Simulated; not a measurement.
Po IV, 81 electrons, occupied as [Xe] 4f14 5d10 6s1.5 6p1.5 (fractional occupations, a model configuration).

Calculated with a radial shooting solver on a logarithmic mesh with Libxc functionals: Dirac Kohn-Sham, PBE, spin-unpolarised, spherical densities, point nucleus; open shells are shared between the two j in proportion to 2j + 1.

Energy parts (eV):
total: -605333.08
kinetic: 711539.12
electron-nucleus: -1535370.05
Hartree: 229551.17
exchange-correlation: -11053.32

Orbitals (lengths in bohr, moments of r in powers of bohr):
orbital  occ.  eigenvalue (eV)      <r>
1s1/2       2        -93144.90  0.01553
2s1/2       2        -16819.59  0.06464
2p1/2       2        -16165.64  0.05291
2p3/2       4        -13708.58  0.06208
3s1/2       2        -4104.274   0.1681
3p1/2       2        -3809.114   0.1587
3p3/2       4        -3257.055   0.1754
3d3/2       4        -2776.368   0.1521
3d5/2       6        -2659.836   0.1571
4s1/2       2        -977.5786   0.3698
4p1/2       2        -848.7469   0.3704
4p3/2       4        -711.7842   0.4052
4d3/2       4        -503.0109   0.4079
4d5/2       6        -477.4623   0.4189
4f5/2       6        -205.9677   0.4260
4f7/2       8        -199.9890   0.4321
5s1/2       2        -201.3221   0.8098
5p1/2       2        -156.0004   0.8590
5p3/2       4        -128.8265   0.9457
5d3/2       4         -64.8751    1.141
5d5/2       6         -61.3732    1.177
6s1/2     1.5         -44.0884    1.923
6p1/2     0.5         -33.1083    2.198
6p3/2       1         -29.4116    2.417

The highest occupied level is 6p3/2 at -29.412 eV. Summed over all electrons, <r^2> = 45.10 bohr^2, which gives a Langevin (diamagnetic) susceptibility term of -35.7 x 10^-6 cm^3/mol.

The run behind this needed 0.22 s of wall time on one thread (processor not recorded).
